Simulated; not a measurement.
**Molecular dynamics of CuSi₁₆, charge +1**

Input file:

```yaml
accuracy: low
crystal:
  lattice:
    - [0.0, 5.43, 5.43]
    - [5.43, 0.0, 5.43]
    - [5.43, 5.43, 0.0]
  atoms:
    - { symbol: Si, position: [-0.00819588, 0.00700695, 0.00075003] }
    - { symbol: Si, position: [0.12755516, 0.11143213, 0.13282764] }
    - { symbol: Si, position: [0.00421816, -0.0120318, 0.50434341] }
    - { symbol: Si, position: [0.12814611, 0.11160708, 0.62832063] }
    - { symbol: Si, position: [0.00603474, 0.4859772, 0.00165956] }
    - { symbol: Si, position: [0.12041608, 0.61855408, 0.13061869] }
    - { symbol: Si, position: [0.00630729, 0.4862091, 0.50636918] }
    - { symbol: Si, position: [0.12860286, 0.61407539, 0.62888285] }
    - { symbol: Si, position: [0.49998546, 0.00719734, 0.00015833] }
    - { symbol: Si, position: [0.6126533, 0.16110061, 0.11278743] }
    - { symbol: Si, position: [0.50066535, 0.00701837, 0.49180808] }
    - { symbol: Si, position: [0.63269725, 0.11128262, 0.62779254] }
    - { symbol: Si, position: [0.48901684, 0.53255416, -0.0112131] }
    - { symbol: Si, position: [0.63003739, 0.61846791, 0.13028701] }
    - { symbol: Si, position: [0.5014437, 0.48582705, 0.50625268] }
    - { symbol: Si, position: [0.63057213, 0.61865653, 0.62017004] }
    - { symbol: Cu, position: [0.73595533, 0.79161207, 0.23503147] }
total_charge: 1
basis:
  ecutwfc: 420.0
kpoints:
  mp_grid: { grid: [2, 2, 2] }
hamiltonian:
  xc: pbe
  dispersion: d3bj
  pseudopotentials: { kind: paw, paw: { folder: soft_1 } }
scf:
  occupations: { method: fermi_dirac, width: 0.05 }
  lower_state_search: "off"
md:
  timestep: 2
  n_steps: 130
  ensemble: nvt_nose_hoover
  temperature: 1200.0
  initial_velocities: maxwell_boltzmann
  seed: 747598
  nose_hoover: { tau: 100.0, chain_length: 1 }
```

Command:

```bash
$ dft run input.yaml --threads 1 --pin off --max-ram 3072MiB --backend cpu --events-out ev --progress --plain --runs-dir out
```

It starts from a partly relaxed structure (largest force component 0.07 eV/Å).

Output, in part (warnings, step lines):

```
WARN: dispersion: an atom stands within reach of a switch of its C6 between two reference coordination numbers of its element: through that C6 alone, e_disp changes by 0.025 eV or more while the distances to its neighbours run over a stretch of 0.05 Å that contains this geometry (sites counted from …
md step     0: t =     0.00 fs  T =  1200.0 K  F+E_penalty+E_count = -16808.22834883 eV  E_kin = 2.481792 eV  conserved = -16805.74655685 eV  (10 SCF iters)
md step     1: t =     2.00 fs  T =  1180.0 K  F+E_penalty+E_count = -16808.18671206 eV  E_kin = 2.440430 eV  conserved = -16805.74628661 eV  (8 SCF iters)
md step     2: t =     4.00 fs  T =  1120.5 K  F+E_penalty+E_count = -16808.06255055 eV  E_kin = 2.317276 eV  conserved = -16805.74532152 eV  (8 SCF iters)
md step     3: t =     6.00 fs  T =  1028.2 K  F+E_penalty+E_count = -16807.87030532 eV  E_kin = 2.126535 eV  conserved = -16805.74398020 eV  (9 SCF iters)
md step     4: t =     8.00 fs  T =   913.2 K  F+E_penalty+E_count = -16807.63063863 eV  E_kin = 1.888667 eV  conserved = -16805.74255884 eV  (8 SCF iters)
md step     5: t =    10.00 fs  T =   786.8 K  F+E_penalty+E_count = -16807.36700217 eV  E_kin = 1.627288 eV  conserved = -16805.74096659 eV  (5 SCF iters)
md step     6: t =    12.00 fs  T =   661.8 K  F+E_penalty+E_count = -16807.10562756 eV  E_kin = 1.368630 eV  conserved = -16805.73922573 eV  (4 SCF iters)
md step     7: t =    14.00 fs  T =   551.3 K  F+E_penalty+E_count = -16806.87430770 eV  E_kin = 1.140160 eV  conserved = -16805.73763828 eV  (4 SCF iters)
[... lines left out ...]
md step   129: t =   258.00 fs  T =  1757.9 K  F+E_penalty+E_count = -16804.17616112 eV  E_kin = 3.635631 eV  conserved = -16805.72774085 eV  (5 SCF iters)
md step   130: t =   260.00 fs  T =  1807.9 K  F+E_penalty+E_count = -16804.21076259 eV  E_kin = 3.739022 eV  conserved = -16805.72749316 eV  (7 SCF iters)
```

The steps, from the saved trajectory:

| time (fs) | T (K) | potential energy less start (eV) | conserved less start (meV/atom) |
| --- | --- | --- | --- |
| 0 | 1200 | 0.000 | 0.00 |
| 8 | 913 | 0.598 | 0.24 |
| 16 | 467 | 1.530 | 0.59 |
| 24 | 485 | 1.501 | 0.47 |
| 32 | 799 | 0.872 | 0.21 |
| 40 | 898 | 0.707 | 0.16 |
| 48 | 644 | 1.278 | 0.32 |
| 56 | 320 | 1.983 | 0.53 |
| 64 | 301 | 2.046 | 0.47 |
| 72 | 507 | 1.659 | 0.30 |
| 80 | 621 | 1.494 | 0.31 |
| 88 | 589 | 1.643 | 0.41 |
| 96 | 562 | 1.782 | 0.45 |
| 104 | 624 | 1.747 | 0.45 |
| 112 | 752 | 1.601 | 0.38 |
| 120 | 808 | 1.632 | 0.38 |
| 128 | 799 | 1.805 | 0.56 |
| 136 | 1000 | 1.564 | 0.47 |
| 144 | 1241 | 1.297 | 0.28 |
| 152 | 1154 | 1.731 | 0.54 |
| 160 | 1024 | 2.222 | 0.64 |
| 168 | 1028 | 2.428 | 0.57 |
| 176 | 1077 | 2.551 | 0.77 |
| 184 | 1376 | 2.189 | 0.56 |
| 192 | 1539 | 2.166 | 0.40 |
| 200 | 1232 | 3.098 | 0.84 |
| 208 | 1085 | 3.631 | 0.95 |
| 216 | 1333 | 3.360 | 0.71 |
| 224 | 1544 | 3.220 | 0.78 |
| 232 | 1657 | 3.301 | 0.82 |
| 240 | 1691 | 3.542 | 0.87 |
| 248 | 1692 | 3.838 | 0.92 |
| 256 | 1727 | 4.047 | 1.05 |

All steps were run. The conserved energy stayed within 1.2 meV per atom of its start (net change 1.1 meV per atom), so the integration is sound. The mean temperature of the second half is 11 % above the set value. A run of 0.26 ps of so small a system gives no equilibrium averages. Limits of this set-up: coarse k mesh, a small cell, in which the defect meets its images, low accuracy level, charged cell in a uniform background, uncorrected.

Mean squared displacements from the first frame to the last, about the centre of mass: Si 0.25 Å², Cu 0.45 Å².

Last frame:

```xyz
17
Lattice="0.0000 5.4300 5.4300 5.4300 0.0000 5.4300 5.4300 5.4300 0.0000" Properties=species:S:1:pos:R:3
Si 0.047 0.248 -0.018
Si 1.454 1.409 1.345
Si 3.134 2.899 0.468
Si 4.416 4.326 1.970
Si 2.672 0.091 2.375
Si 3.874 1.465 3.891
Si 5.764 2.656 2.840
Si 7.493 4.020 3.958
Si -0.250 2.717 2.533
Si 1.109 4.152 4.145
Si 2.628 5.385 3.180
Si 4.277 6.973 4.171
Si 2.346 2.521 5.249
Si 3.894 4.134 6.274
Si 5.722 5.495 5.110
Si 7.060 6.269 6.860
Cu 4.927 5.122 8.212
```

Run time: 11 min on 1 thread of Arm Neoverse V2, on a shared host, peak memory 0.66 GiB.
